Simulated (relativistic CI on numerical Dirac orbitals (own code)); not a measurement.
**Electric-dipole lines of Mt³²⁺**

Calculated at this level of theory: Dirac-Coulomb-Breit CI, orbitals from a KLI potential per configuration, model QED, unscaled Slater integrals (own radial code, finite nucleus).

Configuration list (outside the closed core [Kr] 4d10): 4f14 5s2 5p6 5d9, 4f14 5s2 5p6 5d8 5f, 4f14 5s2 5p5 5d10, 4f14 5s2 5p6 5d8 6s, 4f14 5s2 5p6 5d8 5g, 4f14 5s2 5p5 5d9 5f, 4f14 5s 5p6 5d10, 4f14 5s2 5p6 5d7 5f 6s, 4f14 5s2 5p6 5d8 6p, 4f14 5s2 5p5 5d9 5g, 4f14 5s 5p6 5d9 5f, 4f14 5s2 5p6 5d7 6s 6p, 4f14 5s2 5p6 5d8 6d, 4f14 5s2 5p6 5d7 5f 5g, 4f14 5s2 5p5 5d9 6s, 4f14 5s2 5p6 5d8 6f, 4f14 5s2 5p6 5d8 7s, 4f14 5s2 5p6 5d8 7p, 4f13 5s2 5p6 5d10, 4f14 5p6 5d10 5f, 4f14 5p6 5d10 6p, 4f14 5s2 5p6 5d7 6s2, 4f14 5s2 5p6 5d6 5f 6s2, 4f14 5s2 5p6 5d6 5g 6s2, 4f14 5s2 5p5 5d7 5f 6s2, 4f14 5p6 5d10 6s, 4f14 5p5 5d10 5f 6s. Double excitations out of closed p, d and f shells are left out; levels of such configurations are missing from the list, as are those of other unlisted configurations, and high levels can miss mixing partners.

| λ vac (Å) | Lower | Upper | A (s⁻¹) | gf | Branching (%) |
| --- | --- | --- | --- | --- | --- |
| 30.386 | 4f14 5s2 5p6 5d9 2D_5/2 [1] | 4f14 5s2 5p5 5d9 6s 2F°_7/2 [221] | 2.10e+12 | 2.32e+00 | 97.5 |
| 33.781 | 4f14 5s2 5p6 5d9 2D_3/2 [2] | 4f14 5s2 5p5 5d10 2P°_1/2 [179] | 1.14e+13 | 3.91e+00 | 100.0 |
| 40.881 | 4f14 5s2 5p6 5d9 2D_5/2 [1] | 4f14 5s2 5p6 5d8 6p 2F°_7/2 [113] | 2.37e+12 | 4.74e+00 | 99.1 |
| 40.904 | 4f14 5s2 5p6 5d9 2D_5/2 [1] | 4f14 5s2 5p6 5d8 6p 2P°_3/2 [112] | 2.26e+12 | 2.27e+00 | 98.8 |
| 41.133 | 4f14 5s2 5p6 5d9 2D_3/2 [2] | 4f14 5s2 5p6 5d8 6p 2D°_3/2 [115] | 3.48e+12 | 3.53e+00 | 99.3 |
| 41.170 | 4f14 5s2 5p6 5d9 2D_5/2 [1] | 4f14 5s2 5p6 5d8 6p 2D°_5/2 [110] | 1.84e+12 | 2.81e+00 | 98.7 |
| 48.589 | 4f14 5s2 5p6 5d9 2D_5/2 [1] | 4f14 5s2 5p6 5d8 5f 2P°_3/2 [87] | 9.42e+12 | 1.33e+01 | 100.0 |
| 48.671 | 4f14 5s2 5p6 5d9 2D_5/2 [1] | 4f14 5s2 5p6 5d8 5f 2F°_7/2 [86] | 9.26e+12 | 2.63e+01 | 100.0 |
| 48.751 | 4f14 5s2 5p6 5d9 2D_3/2 [2] | 4f14 5s2 5p6 5d8 5f 2F°_5/2 [104] | 9.91e+12 | 2.12e+01 | 99.9 |
| 49.041 | 4f14 5s2 5p6 5d9 2D_5/2 [1] | 4f14 5s2 5p6 5d8 5f 2D°_5/2 [81] | 8.60e+12 | 1.86e+01 | 100.0 |
| 49.758 | 4f14 5s2 5p6 5d9 2D_3/2 [2] | 4f14 5s2 5p6 5d8 5f 2D°_3/2 [101] | 7.85e+12 | 1.17e+01 | 100.0 |
| 53.526 | 4f14 5s2 5p6 5d9 2D_3/2 [2] | 4f14 5s2 5p6 5d8 5f 2P°_1/2 [94] | 3.72e+12 | 3.20e+00 | 100.0 |
| 56.392 | 4f14 5s2 5p6 5d8 5f 4D°_5/2 [4] | 4f14 5s2 5p6 5d8 5g 2G_7/2 [197] | 8.31e+11 | 3.17e+00 | 30.1 |
| 58.711 | 4f14 5s2 5p6 5d8 5f 4I°_15/2 [15] | 4f14 5s2 5p5 5d9 5f 4H_13/2 [200] | 1.14e+12 | 8.23e+00 | 46.0 |
| 59.170 | 4f14 5s2 5p6 5d8 5f 2H°_9/2 [13] | 4f14 5s2 5p6 5d8 5g 2I_11/2 [187] | 9.56e+11 | 6.02e+00 | 55.1 |
| 59.236 | 4f14 5s2 5p6 5d8 5f 4H°_11/2 [10] | 4f14 5s2 5p6 5d8 5g 2I_13/2 [180] | 7.39e+11 | 5.45e+00 | 52.5 |
| 59.776 | 4f14 5s2 5p6 5d8 5f 2I°_13/2 [6] | 4f14 5s2 5p6 5d8 5g 2K_15/2 [176] | 1.11e+12 | 9.50e+00 | 92.6 |
| 60.980 | 4f14 5s2 5p6 5d8 5f 4H°_13/2 [18] | 4f14 5s2 5p6 5d8 5g 4I_15/2 [178] | 9.89e+11 | 8.82e+00 | 68.3 |
| 61.237 | 4f14 5s2 5p6 5d8 5f 2I°_13/2 [6] | 4f14 5s2 5p5 5d9 5f 4G_11/2 [164] | 8.55e+11 | 5.77e+00 | 83.7 |
| 61.657 | 4f14 5s2 5p6 5d8 5f 4I°_15/2 [15] | 4f14 5s2 5p6 5d8 5g 4K_17/2 [174] | 1.11e+12 | 1.14e+01 | 100.0 |

Terms are leading LS components. Brackets give the number of a level in order of energy, since labels repeat. The list gives strong lines, with weight on those to low levels, without lines whose two gauges differ by over a factor of 2.5, among the lowest 400 of 6144 levels, so that lines to higher ones, which can be the strongest, are missing. Levels whose partners in the same complex of configurations lie outside the list can be far off, and so can their lines. Rates are taken at the computed energies, electric ones in the length gauge.

At this charge energies of transitions that change n are usually good to better than 1 %, and those within a shell (Δn = 0) to a few per cent.

From the table, what is the radiative lifetime of 4f14 5s2 5p5 5d9 6s 2F°_7/2?

The listed rates from this level add up to about 2.10e+12 s⁻¹, 97 % of its decay; with all channels τ = 4.65e-13 s.

LS names give the leading component of a level, which can be under half, so a name can repeat, a term be missing and a line seem to break the LS rules.

The run behind this took 7.6 s of wall time on one thread of Intel Xeon 6975P-C (Granite Rapids). The host was shared, so the time is rough.
